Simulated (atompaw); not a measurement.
# Building the PAW (atompaw) potential for francium (Fr) (LDA (PW92), scalar-relativistic).

- Element: francium (Fr)
- Generator: atompaw 4.2.0.5
- Type: PAW
- Functional: LDA (PW92)
- Relativity: scalar-relativistic
- Frozen core: [Rn]
- Valence charge: 1
- Reference configuration: 6d0 7s1 7p0
- Partial waves: 7s (bound): rc 3.00 bohr; 7s channel at 2.65 Ry: rc 3.00 bohr; 7p (bound, empty): rc 3.00 bohr; 7p channel at 3.6 Ry: rc 3.00 bohr; 6d (bound, empty): rc 3.00 bohr; 6d channel at 0.35 Ry: rc 3.00 bohr
- Local potential: troulliermartins scheme with l = 3 at -0.5 Ry, radius 2.65 bohr
- Core correction: smooth core density matched at 2.30 bohr
- Augmentation charge: sinc compensation charge, radius 2.25 bohr; PAW radius 3.00 bohr; waves and projectors: custom rrkj vanderbiltortho

Estimate the cutoffs (Ry, on a coarse ladder) from which the occupation-weighted sum of valence levels, in a spherical-Bessel basis at the reference potential, stays within 10 and 1 mRy of its value at 400 Ry.

8 Ry and 10 Ry.

Does the potential have ghost states?

Ghost states, extra bound levels that the all-electron valence spectrum of the same l lacks: s at -37.6 eV, p at -12.6 eV. A true bound ghost makes a file unfit for plane-wave use. The logarithmic derivative shows an extra or strongly shifted pseudo pole above the reference energy (s near 1.61 Ry).

Is the overlap operator S = 1 + Σ q|β⟩⟨β| positive definite (Bessel basis up to 400 Ry)?

Yes: its lowest eigenvalue is 0.08 (s channel).

Cost: the atompaw run behind this took 2.2 min (wall time) on one thread (processor not recorded).
